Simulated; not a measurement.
Results of a calculation; reference values are marked as such.
All-electron atom: Rn2+ in [Hg] 6p3 7f1 (not the ground configuration). Code: a radial shooting solver on a logarithmic mesh with Libxc functionals. Model: Dirac Kohn-Sham, PBEsol, spin-unpolarised, spherical densities, point nucleus; open shells fill j = l - 1/2 first.

X-ray form factor f0, the Fourier transform of the density (f0(0) = 84):

sin(theta)/lambda (1/angstrom)  f0 (electrons)
0.05                                    82.139
0.1                                     79.795
0.15                                    76.320
0.2                                     72.413
0.25                                    68.397
0.3                                     64.542
0.4                                     57.615
0.5                                     51.686
0.6                                     46.608
0.8                                     38.533
1                                       32.382
1.25                                    26.323
1.5                                     21.701
2                                       16.165

Time and hardware: the calculation behind this needed 0.23 s (wall time) on one thread (processor not recorded).
